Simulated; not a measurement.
Trial structure: CH8NSi2 (charge +1), drawn as C[SiH2][SiH+]N.

```xyz
12

Si    -0.7050    -0.5302     0.5469
Si     1.1947     0.3222    -0.2586
N      2.7625    -0.1614     0.4529
C     -2.1497     0.1704    -0.4045
H     -0.8365    -0.1776     1.9681
H     -0.6858    -1.9932     0.4021
H      1.1557     1.2803    -1.3731
H      3.2329     0.7156     0.7695
H      3.3382    -0.5535    -0.3252
H     -3.0943    -0.2523    -0.0052
H     -2.0495    -0.0948    -1.4769
H     -2.1631     1.2744    -0.2959
```
Charge +1, spin multiplicity 1.

Level of theory: PBE-D3(BJ)/def2-TZVP, restricted.

After 29 energy evaluations the energy has fallen by 33.8 kcal/mol and the intended bonds are there. The end point (C1): minimum.

Final geometry:
Bond lengths (Å): Si1–Si2 2.370, Si1–C4 1.867, Si1–H5 1.491, Si1–H6 1.493, Si2–N3 1.669, Si2–H7 1.490, N3–H8 1.020, N3–H9 1.021, C4–H10 1.101, C4–H11 1.098, C4–H12 1.098; angles (°): Si2–Si1–C4 109.8, Si2–Si1–H5 101.6, Si2–Si1–H6 100.1, C4–Si1–H5 116.4, C4–Si1–H6 115.2, H5–Si1–H6 111.5, Si1–Si2–N3 121.2, Si1–Si2–H7 129.6, N3–Si2–H7 109.3, Si2–N3–H8 123.7, Si2–N3–H9 123.9, H8–N3–H9 112.5, Si1–C4–H10 107.7, Si1–C4–H11 111.6, Si1–C4–H12 111.7, H10–C4–H11 108.0, H10–C4–H12 108.2, H11–C4–H12 109.4.

Bonds are judged by distance (1.2 times the sum of covalent radii, 1.32 for bridging hydrogen, 1.5 where pieces are held stiffly; atoms across a flat four-ring of two O, N, S or halogen bridges, and doubly bridged s-block atoms, are not joined).
